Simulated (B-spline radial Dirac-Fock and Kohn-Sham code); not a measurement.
Electron momentum distribution of Es²⁺: Compton profiles

System: the Es²⁺ ion, [Rn] 5f11, inside a Watson sphere of charge -2 and radius 3 Å (a model of the Madelung potential; inside it an electron's potential energy is raised by 9.6 eV).

Input of the calculation (task.json; shells as n, l, electrons):

```json
{"items": [{
  "Z": 99,
  "q": 2,
  "cfg": [[1, 0, 2], [2, 0, 2], [2, 1, 6], [3, 0, 2], [3, 1, 6], [3, 2, 10], [4, 0, 2], [4, 1, 6], [4, 2, 10], [4, 3, 14], [5, 0, 2], [5, 1, 6], [5, 2, 10], [5, 3, 11], [6, 0, 2], [6, 1, 6]],
  "A": 252,
  "rrms": 5.8505,
  "watson": [-2, 3.0],
  "do": ["scatter"],
  "s": [0.0, 0.05, 0.1, 0.15, 0.2, 0.25, 0.3, 0.35, 0.4, 0.45, 0.5, 0.6, 0.7, 0.8, 0.9, 1.0, 1.1, 1.2, 1.4, 1.6, 1.8, 2.0, 2.5, 3.0, 3.5, 4.0, 5.0, 6.0],
  "pz": [0, 0.1, 0.15, 0.22, 0.32, 0.46, 0.68, 1.0, 1.5, 2.1, 3.1, 4.6, 6.8, 9.9, 15.0, 21.0, 31.0, 46.0, 67.0, 99.0, 150.0],
  "hv_scatter": [1000, 2000, 5000, 10000, 17479.3, 20000, 100000, 200000]
}]}
```

Run with: `python xray_run.py task.json out`

The computed values come from a B-spline atomic structure program: the impulse approximation on configuration-average Dirac-Fock orbitals. pz is in atomic units of momentum; subshell profiles are per electron, for a selection of subshells; open shells are spread over both j values by their weights.

```
  pz   J total   J 1s1/2   J 5s1/2   J 6p1/2   J 6p3/2
   0     9.876   0.00658     0.204     0.336     0.403
0.15     9.845   0.00658     0.202     0.335     0.403
0.22     9.807   0.00658     0.201     0.335     0.402
0.32     9.722   0.00658     0.199     0.333     0.398
0.46     9.535   0.00658     0.194     0.327     0.385
0.68     9.071   0.00658     0.183     0.304     0.339
   1     8.157   0.00658     0.161     0.239     0.229
 1.5     6.828   0.00658     0.121     0.116    0.0798
 2.1     5.786   0.00658    0.0761    0.0345    0.0213
 3.1     4.396   0.00657    0.0325    0.0166    0.0161
 4.6     2.811   0.00655    0.0227   0.00918   0.00509
 6.8     1.891   0.00652    0.0144   0.00185   0.00169
 9.9     1.217   0.00644   0.00335   0.00128  0.000748
  15    0.6055   0.00627   0.00220  0.000198  0.000183
  21    0.3160   0.00598  0.000425  0.000152  9.72e-05
  31    0.1324   0.00538  0.000260  2.40e-05  1.40e-05
  46   0.04832   0.00432  5.26e-05  1.06e-05  1.06e-05
  67   0.01728   0.00295  8.82e-06  5.78e-06  3.25e-06
  99  0.005954   0.00154  7.19e-06  1.45e-06    < 1e-6
 150  0.001788  0.000572  2.76e-06    < 1e-6    < 1e-6
```

J(0) = 9.876. The 6p3/2 subshell gives the largest part, 16 %.

Mean momentum ⟨p⟩ by subshell (a.u.): 1s1/2 129, 2s1/2 45.8, 2p1/2 59.0, 2p3/2 45.1, 3s1/2 22.4, 3p1/2 26.6, 3p3/2 22.4, 3d3/2 26.9, 3d5/2 25.7, 4s1/2 12.0, 4p1/2 13.6, 4p3/2 11.9, 4d3/2 13.4, 4d5/2 12.9, 4f5/2 14.3, 4f7/2 14.0, 5s1/2 6.18, 5p1/2 6.67, 5p3/2 5.85, 5d3/2 6.00, 5d5/2 5.76, 5f5/2 4.67, 5f7/2 4.51, 6s1/2 2.56, 6p1/2 2.60, 6p3/2 2.10.
